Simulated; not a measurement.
All-electron atom: Mc in [Rn] 5f14 6d10 7s2 7p3 (a chosen configuration; the ground configuration is not known). All-electron calculation, scalar-relativistic Kohn-Sham, PBEsol, spin-polarised, spherical densities, finite nucleus; open shells are filled with parallel spins first; Fermi nuclear charge, rms radius 6.1 fm (estimated from 0.836 A^(1/3) + 0.57 fm); hard spherical wall at 4 bohr. Program: a radial shooting solver on a logarithmic mesh with Libxc functionals.

Normalised radial functions P(r) = r R(r), r in bohr:

```
   r/bohr * 7s down, o 7p up, + 6f up (the largest magnitude, 0.859, reaches the edge; | marks zero, & curves that meet)
 0.001562                             &  *
 0.001747                             &  *
  0.00197                             &  *
 0.002204                             &  *
 0.002465                             &  *
 0.002779                             &  *
 0.003108                             &  *
 0.003505                             +o *
  0.00392                             +o *
  0.00442                             +o*
 0.004943                             +o*
 0.005529                             +o*
 0.006234                             +o*
 0.006973                             +&
 0.007862                             +*o
 0.008794                             & o
 0.009915                             & o
  0.01109                            *+ o
   0.0124                            *+  o
  0.01399                           * +  o
  0.01564                          *  +  o
  0.01764                          *  +  o
  0.01973                         *   +  o
  0.02224                         *   +  o
  0.02488                         *   +  o
  0.02783                          *  +  o
  0.03138                          *  + o
  0.03509                           * + o
  0.03957                            *+o
  0.04426                             o&
   0.0499                            o|+*
  0.05582                           o |+  *
  0.06293                          o  |+   *
  0.07039                         o   | +  *
  0.07873                         o   | +  *
  0.08877                         o   |  +*
  0.09929                          o  | *+
   0.1119                           o *   +
   0.1252                          *  o   +
   0.1412                        *    |  o +
   0.1579                      *      |   o+
   0.1766                      *      |    +o
   0.1991                        *    |   + o
   0.2227                           * |  + o
   0.2511                             | &
   0.2809                            o+     *
   0.3167                         o + |        *
   0.3543                      o  +   |         *
   0.3963                     o +     |       *
   0.4468                     o+      |   *
   0.4997                     +  o  * |
   0.5634                     *+      o
   0.6302                 *     +     |   o
   0.7106               *         +   |        o
   0.7948                *           +|           o
    0.889                     *       | +          o
    1.002                            *|    +     o
    1.121                             |      & +
    1.264                             |o          +  *
    1.414                       o     |              +     *
    1.594                o            |                 +       *
    1.783          o                  |                   +      *
    1.994      o                      |                     +   *
    2.249   o                         |                      *+
    2.515   o                         |                   *   +
    2.836      o                      |              *      +
    3.172           o                 |         *       +
    3.576                    o        |    *    +
        4                             &
```

7s down: eigenvalue -10.801 eV, 6 radial nodes at r = 0.00943, 0.0422, 0.111, 0.238, 0.480, 1.01 bohr, <r> = 1.96 bohr, 90 % of the charge inside 2.75 bohr. 7p up: eigenvalue 4.847 eV, 5 radial nodes at r = 0.0436, 0.123, 0.273, 0.568, 1.28 bohr, <r> = 2.37 bohr, 90 % of the charge inside 3.15 bohr. 6f up (empty): eigenvalue 22.287 eV, 2 radial nodes at r = 0.280, 0.831 bohr, <r> = 2.34 bohr, 90 % of the charge inside 3.16 bohr.

Timing: the calculation behind this took 0.69 s of wall time on one thread (processor not recorded).
